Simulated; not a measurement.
Values are calculated unless marked as measured or tabulated.
Cf IV, configuration [Rn] 5f9.

Level of theory: non-relativistic Kohn-Sham, Tao-Mo meta-GGA, spin-polarised, spherical densities, point nucleus; open shells are filled with parallel spins first (spin-orbit coupling, left out, can overturn this in heavy ions); meta-GGA in the generalised Kohn-Sham scheme; relativity is left out, which matters for an element this heavy (a radial shooting solver on a logarithmic mesh with Libxc functionals).

Energy parts (eV):
| part | energy |
|---|---|
| total | -811387.30 |
| kinetic | 811238.38 |
| electron-nucleus | -1922708.39 |
| Hartree | 313142.05 |
| exchange-correlation | -13059.34 |

Orbitals (lengths in bohr, moments of r in powers of bohr; <r^-3> diverges for s and p1/2):
orbital  occ.  eigenvalue (eV)      <r^2>  <r^-3>
1s up       1        -114622.2  0.0003176       -
1s down     1        -114622.2  0.0003176       -
2s up       1        -20155.19   0.004854       -
2s down     1        -20155.13   0.004854       -
2p up       3        -19535.78   0.003560   34250
2p down     3        -19535.74   0.003560   34250
3s up       1        -5204.163    0.02896       -
3s down     1        -5203.208    0.02896       -
3p up       3        -4898.655    0.02635    7860
3p down     3        -4897.785    0.02634    7861
3d up       5        -4332.079    0.01981    1442
3d down     5        -4331.438    0.01981    1442
4s up       1        -1375.256     0.1271       -
4s down     1        -1375.001     0.1271       -
4p up       3        -1231.120     0.1268    2095
4p down     3        -1230.811     0.1268    2095
4d up       5        -962.8371     0.1238   356.0
4d down     5        -962.3933     0.1238   355.9
4f up       7        -588.7875     0.1121   95.05
4f down     7        -588.0166     0.1120   95.04
5s up       1        -322.4293     0.5205       -
5s down     1        -319.5543     0.5186       -
5p up       3        -264.4309     0.5617   523.1
5p down     3        -261.3814     0.5594   526.4
5d up       5        -162.0153     0.6790   75.73
5d down     5        -158.6298     0.6768   76.32
6s up       1         -65.3613      2.561       -
6s down     1         -63.3585      2.637       -
6p up       3         -48.7885      3.157   83.93
6p down     3         -47.2564      3.260   78.70
5f up       7         -41.9207      1.277   11.72
5f down     2         -38.4934      1.326   11.57
6d up       0         -24.5544      5.674   7.548
6d down     0         -23.8049      5.914   6.991
7s up       0         -19.6848      13.04       -
7s down     0         -19.2974      13.47       -

The highest occupied level is 5f down at -38.493 eV. The spin density at the nucleus is 1.226 e/bohr^3 (1s 0.004, 2s -0.355, 3s -1.218, 4s 0.154, 5s -3.139, 6s 5.780). For comparison, the ionisation energy in NIST's Atomic Spectra Database is 37.7 eV (semi-empirical). In exact Kohn-Sham theory the highest level is minus the ionisation energy, but local and semilocal functionals leave it too shallow, through self-interaction and a potential that decays too fast; potentials with the right tail come closer. The electron density at the nucleus is 6.809e+05 e/bohr^3. Spin moment in Bohr magnetons: 5. Summed over all electrons, <r^2> = 51.49 bohr^2, which gives a Langevin (diamagnetic) susceptibility term of -40.8 x 10^-6 cm^3/mol. Virial ratio -V/T = 2.00018. The density falls to 0.001 e/bohr^3 at r = 3.42 bohr.

Run time: the calculation behind this took 0.33 s on one thread (processor not recorded).
